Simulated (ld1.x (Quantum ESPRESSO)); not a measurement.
## PBE TM dataset for Bi (Z = 83), scalar-relativistic all-electron reference.

Bi, norm-conserving Troullier–Martins (Kleinman–Bylander form), made with ld1.x (Quantum ESPRESSO) 7.5 (PBE, scalar-relativistic). Core [Kr] 4d10 4f14 5s2, reference 5p6 5d10 6s2 6p3. Waves: 6s (bound): rc 1.20 bohr; 5p (bound): rc 1.04 bohr; 5d (bound): rc 1.58 bohr. Local part: all-electron potential smoothed inside 1.42 bohr (lloc = -2). Core correction: Bessel-smoothed model core inside 0.70 bohr.

Occupied shells without a wave of their own: 6p. They enter only through the test configuration that unscreens the potential, and ld1.x also counts them in the model core charge.

All-electron outer shells of the reference configuration (PBE, scalar-relativistic, ld1.x):

```csv
shell,level (eV),outermost node (bohr),outermost maximum (bohr)
5s,-157.79,0.44,0.77
4f,-152.59,–,0.34
5p,-95.86,0.48,0.86
5d,-27.08,0.51,1.03
6s,-14.48,0.98,1.88
6p,-4.57,1.14,2.44
```

Results:

```json
{
 "Cutoffs needed": "300 Ry and over 300 Ry (the cutoffs (Ry, on a coarse ladder) from which the occupation-weighted sum of valence levels, in a spherical-Bessel basis at the reference potential, stays within 10 and 1 mRy of its value at 400 Ry)",
 "Ghost test": "ghost states, extra bound levels that the all-electron valence spectrum of the same l lacks: s at -450.2 eV, s at -33.9 eV; a true bound ghost makes a file unfit for plane-wave use (spherical-Bessel basis up to 400 Ry, 20 bohr box)",
 "Configuration tests": "4 of 7 tests not solved or not reliable; not counted: 5p6 5d10 6s1 6p4 (solver errors, printed error -4576 eV); 5p6 5d9 6s2 6p3 (solver errors, printed error -4523 eV); 5p6 5d9 6s2 6p4 (solver errors, printed error -124 eV); 1 more"
}
```

Note: ghost states, extra bound levels that the all-electron valence spectrum of the same l lacks: s at -450.2 eV, s at -33.9 eV. A true bound ghost makes a file unfit for plane-wave use. ld1.x takes every shell without a wave as core, so the model core holds the 6p electrons as well and exchange and correlation see them twice. This cancels in the reference configuration, but the file is broken for other ones, and its errors say nothing about a proper core correction.

Generation and tests took about 4 s on one core of a shared server CPU.
